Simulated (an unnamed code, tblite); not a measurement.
Isomers of Si$_{6}$C (singlet), found by a short tight-binding search and relaxed with PBE0-D4/def2-SVP in the unnamed code.

The xTB rows come from tblite. Correlated methods freeze 31 core orbitals.

Run but left out: HF/def2-TZVPP (B: restricted singlet, unstable towards broken spin symmetry).

A: At CCSD(T)/def2-TZVPP T1 of the charge 0 singlet is large (up to 0.023), so the single-reference result is doubtful. B: The restricted singlet is unstable towards broken spin symmetry in Hartree–Fock (as tested in another run); at LDA (SPW92)/def2-TZVP, PBE-D4/def2-TZVP, r2SCAN-D4/def2-TZVP, B97M-V/def2-TZVP and others this wasn't settled. At CCSD(T)/def2-TZVPP T1 of the charge 0 singlet is large (up to 0.028), so the single-reference result is doubtful. At CCSD(T)/def2-TZVPP the restricted singlet (for correlated methods, its reference) is unstable: a solution with broken spin symmetry lies lower.

Other spin states weren't relaxed.

A:

Cartesian coordinates in Å:
```
Si 1.192 -0.960 -1.644
Si -2.054 -0.289 -0.865
Si 0.730 1.274 1.943
Si -1.078 0.038 1.179
Si 0.097 1.261 -0.684
Si 1.411 -0.477 0.582
C -0.298 -0.847 -0.511
```

B:

```xyz
7

Si    2.963   -0.694    0.413
Si   -0.633   -0.169   -1.522
Si   -2.753    0.446   -1.285
Si   -1.480    0.540    0.662
Si    1.482   -0.681   -1.299
Si    0.847   -0.010    0.966
C    -0.425    0.569    2.064
```

Problem. Estimate their order by electronic energy at PBE0-D4/def2-TZVP, counted from the lowest.

Solution. A (0.0) < B (265.7), in kJ/mol.

Problem. Do the other levels pick the same lowest one?

Solution. Not GFN2-xTB. Energies above each level's lowest (kJ/mol):

```json
{"level": "GFN1-xTB", "A": "0.0", "B": "7.9"}
{"level": "GFN2-xTB", "A": "83.5", "B": "0.0"}
{"level": "LDA (SPW92)/def2-TZVP", "A": "0.0", "B": "251.3"}
{"level": "PBE-D4/def2-TZVP", "A": "0.0", "B": "232.1"}
{"level": "r2SCAN-D4/def2-TZVP", "A": "0.0", "B": "225.0"}
{"level": "B97M-V/def2-TZVP", "A": "0.0", "B": "241.9"}
{"level": "PBE0-D4/def2-TZVP", "A": "0.0", "B": "265.7"}
{"level": "MP2/def2-TZVPP", "A": "0.0", "B": "270.9"}
{"level": "CCSD/def2-TZVPP", "A": "0.0", "B": "267.6"}
{"level": "CCSD(T)/def2-TZVPP", "A": "0.0", "B": "245.4"}
```
Point groups (tolerance 0.1 Å): A Cs, B Cs. Lower isomers may exist.

Timing (inputs of 7 atoms), wall time on Intel Xeon Platinum 8375C: PBE-D4/def2-TZVP single point in the unnamed code (2 runs), 3.1 to 4.9 s each on 4 threads; r2SCAN-D4/def2-TZVP single point in the unnamed code (2 runs), 4.5 to 6.5 s each on 4 threads; PBE0-D4/def2-TZVP single point in the unnamed code (2 runs), 6 to 7.5 s each on 4 threads; B97M-V/def2-TZVP single point in the unnamed code (2 runs), 9.5 to 10 s each on 4 threads; CCSD(T)/def2-TZVPP single point in the unnamed code (2 runs), 5.1 to 6 min each on 4 threads. The hosts were shared, so the times are rough. The unnamed code was a development build.
